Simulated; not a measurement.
Task: Coulomb parameter of the 5d shell of neutral gold in the model configuration [Xe] 4f14 5d9 6s1 6p1, as a second difference U = [E(n + 0.25) + E(n - 0.25) - 2 E(n)] / (0.25)^2 with all orbitals relaxed. "Bare": the charge of the atom changes with n. "Screened": the 6p shell takes up the change at fixed total charge, which measures U(5d,5d) + U(6p,6p) - 2 U(5d,6p). All-electron calculation, scalar-relativistic Kohn-Sham, SCAN, spin-unpolarised, spherical densities, finite nucleus; meta-GGA in the generalised Kohn-Sham scheme; Fermi nuclear charge, rms radius 5.4371 fm. Program: a radial shooting solver on a logarithmic mesh with Libxc functionals. Estimate both.

Result: U(bare) = 9.462 eV, U(screened by 6p) = 2.641 eV, against the Slater integral F0(5d,5d) = 16.034 eV with frozen orbitals. The step up makes a negative ion, whose loosely bound charge lowers the bare value.

Cost: 5 timed runs behind this needed 0.14 to 0.15 s of wall time each (median 0.15 s), on one thread (processor not recorded).
